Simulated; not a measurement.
The gradient vanishes at this geometry of Hf2O4.

```xyz
6

Hf     0.0000     0.0000     1.2889
O      1.6151     0.0000    -0.3447
O      0.0000     1.6151     0.3447
O     -1.6151     0.0000    -0.3447
O      0.0000    -1.6151     0.3447
Hf     0.0000     0.0000    -1.2889
```
Charge 0, spin multiplicity 1.

Task: Minimum or saddle, according to PBE0-D3(BJ)/def2-TZVP with def2 ECPs, restricted as run?

Result: Saddle of order 2, 180i, 180i cm⁻¹. Harmonic wavenumbers (cm⁻¹): 180i, 180i, 196, 202, 408, 433 (the lowest ones). The lowest imaginary mode moves mainly O2, O4, O3, O5. Stepping along the imaginary modes and relaxing lowers the energy by 431.5 kJ/mol: the atoms rearrange to a network that is three-dimensional, 6 bonds (2 Hf with 3 neighbours, 2 O with 1 neighbour, 2 O with 2 neighbours), and the point group is then C2v (minimum). The finite-difference Hessian keeps the D3 coordination weights fixed. Spin–orbit coupling is left out, which matters for heavy atoms. The multiplicity was held at 1; other spin states were not compared, and one may lie lower.
